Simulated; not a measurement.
C2H11GaOSi (`[CH3][GaH-]([CH3])[OH+][SiH3]`), relaxed with RKS PBE0-D4/def2-TZVP from a PBE-D4/def2-SVP geometry. The force threshold is 0.005 eV/Å; the program also tests the step.

Total charge 0; spin multiplicity 1.

Start:

```xyz
16

C    -1.503   -0.515   -1.758
Ga   -0.905    0.066    0.048
C    -0.981   -1.199    1.593
O     1.297   -0.019   -0.198
Si    2.123    1.477    0.045
H    -2.604   -0.405   -1.850
H    -1.257   -1.579   -1.950
H    -1.042    0.102   -2.556
H    -0.836    1.638    0.369
H    -0.381   -0.850    2.459
H    -2.028   -1.304    1.947
H    -0.638   -2.217    1.311
H     1.663   -0.793    0.270
H     1.866    2.027    1.416
H     3.590    1.184   -0.114
H     1.636    2.386   -1.033
```

```json
{"step": "1", "energy (eV)": "-64544.1500", "largest force (eV/Å)": "0.747", "largest move (Å)": "0.000"}
{"step": "2", "energy (eV)": "-64544.2071", "largest force (eV/Å)": "0.479", "largest move (Å)": "0.035"}
{"step": "3", "energy (eV)": "-64544.2169", "largest force (eV/Å)": "0.114", "largest move (Å)": "0.020"}
{"step": "4", "energy (eV)": "-64544.2174", "largest force (eV/Å)": "0.058", "largest move (Å)": "0.007"}
{"step": "5", "energy (eV)": "-64544.2177", "largest force (eV/Å)": "0.026", "largest move (Å)": "0.032"}
{"step": "6", "energy (eV)": "-64544.2179", "largest force (eV/Å)": "0.026", "largest move (Å)": "0.015"}
{"step": "7", "energy (eV)": "-64544.2180", "largest force (eV/Å)": "0.014", "largest move (Å)": "0.012"}
{"step": "8", "energy (eV)": "-64544.2180", "largest force (eV/Å)": "0.003", "largest move (Å)": "0.003"}
```

End:

```xyz
16

C    -1.481   -0.509   -1.743
Ga   -0.907    0.068    0.059
C    -0.991   -1.192    1.591
O     1.293    0.000   -0.181
Si    2.106    1.456    0.037
H    -2.569   -0.436   -1.836
H    -1.204   -1.548   -1.940
H    -1.043    0.119   -2.521
H    -0.835    1.628    0.374
H    -0.397   -0.847    2.441
H    -2.023   -1.292    1.939
H    -0.653   -2.194    1.311
H     1.671   -0.782    0.230
H     1.865    2.000    1.392
H     3.554    1.167   -0.132
H     1.616    2.362   -1.019
```

Hardware: 4 threads of an Arm Neoverse N1 on a shared host. Wall time 95 s, peak host memory 0.87 GiB.
